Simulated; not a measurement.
Values are calculated unless marked as measured or tabulated.
Species: Hs35+. Configuration: [Xe] 4f14 5d(3/2: 4, 5/2: 1).

Level of theory: Dirac Kohn-Sham, relativistic LDA (MacDonald-Vosko exchange, VWN5 correlation), spin-unpolarised, spherical densities, finite nucleus; Fermi nuclear charge, rms radius 5.97 fm (estimated from 0.836 A^(1/3) + 0.57 fm) (a radial shooting solver on a logarithmic mesh with Libxc functionals).

Energy parts (eV):
| part | energy |
|---|---|
| total | -1147065.50 |
| kinetic | 1570310.98 |
| electron-nucleus | -3034154.37 |
| Hartree | 329175.44 |
| exchange-correlation | -12397.54 |

Orbitals (lengths in bohr, moments of r in powers of bohr; <r^-3> diverges for s and p1/2):
[
 {"orbital": "1s1/2", "occ.": "2", "eigenvalue (eV)": "-173056.3", "<r^-3>": "-"},
 {"orbital": "2s1/2", "occ.": "2", "eigenvalue (eV)": "-35448.48", "<r^-3>": "-"},
 {"orbital": "2p1/2", "occ.": "2", "eigenvalue (eV)": "-34496.44", "<r^-3>": "-"},
 {"orbital": "2p3/2", "occ.": "4", "eigenvalue (eV)": "-25833.31", "<r^-3>": "63540"},
 {"orbital": "3s1/2", "occ.": "2", "eigenvalue (eV)": "-10211.97", "<r^-3>": "-"},
 {"orbital": "3p1/2", "occ.": "2", "eigenvalue (eV)": "-9758.041", "<r^-3>": "-"},
 {"orbital": "3p3/2", "occ.": "4", "eigenvalue (eV)": "-7672.778", "<r^-3>": "17020"},
 {"orbital": "3d3/2", "occ.": "4", "eigenvalue (eV)": "-6968.947", "<r^-3>": "3086"},
 {"orbital": "3d5/2", "occ.": "6", "eigenvalue (eV)": "-6592.877", "<r^-3>": "2126"},
 {"orbital": "4s1/2", "occ.": "2", "eigenvalue (eV)": "-3612.265", "<r^-3>": "-"},
 {"orbital": "4p1/2", "occ.": "2", "eigenvalue (eV)": "-3393.999", "<r^-3>": "-"},
 {"orbital": "4p3/2", "occ.": "4", "eigenvalue (eV)": "-2798.635", "<r^-3>": "4992"},
 {"orbital": "4d3/2", "occ.": "4", "eigenvalue (eV)": "-2459.083", "<r^-3>": "884.4"},
 {"orbital": "4d5/2", "occ.": "6", "eigenvalue (eV)": "-2357.415", "<r^-3>": "589.3"},
 {"orbital": "4f5/2", "occ.": "6", "eigenvalue (eV)": "-1911.387", "<r^-3>": "160.6"},
 {"orbital": "4f7/2", "occ.": "8", "eigenvalue (eV)": "-1881.247", "<r^-3>": "146.7"},
 {"orbital": "5s1/2", "occ.": "2", "eigenvalue (eV)": "-1633.963", "<r^-3>": "-"},
 {"orbital": "5p1/2", "occ.": "2", "eigenvalue (eV)": "-1535.110", "<r^-3>": "-"},
 {"orbital": "5p3/2", "occ.": "4", "eigenvalue (eV)": "-1343.650", "<r^-3>": "1661"},
 {"orbital": "5d3/2", "occ.": "4", "eigenvalue (eV)": "-1193.404", "<r^-3>": "283.4"},
 {"orbital": "5d5/2", "occ.": "1", "eigenvalue (eV)": "-1161.082", "<r^-3>": "190.1"}
]

The highest occupied level is 5d5/2 at -1161.1 eV. Summed over all electrons, <r^2> = 6.947 bohr^2, which gives a Langevin (diamagnetic) susceptibility term of -5.5 x 10^-6 cm^3/mol. The electron density at the nucleus is 2.406e+07 e/bohr^3. The density falls to 0.001 e/bohr^3 at r = 1.32 bohr. For comparison, the ionisation energy in NIST's Atomic Spectra Database is 1180 eV (theoretical). In exact Kohn-Sham theory the highest level is minus the ionisation energy, but local and semilocal functionals leave it too shallow, through self-interaction and a potential that decays too fast; potentials with the right tail come closer.

Beside tabulated values, note that spin-unpolarised runs miss the spin-polarisation part of the exchange energy of open shells.

The run behind this needed 0.14 s on one thread (processor not recorded).
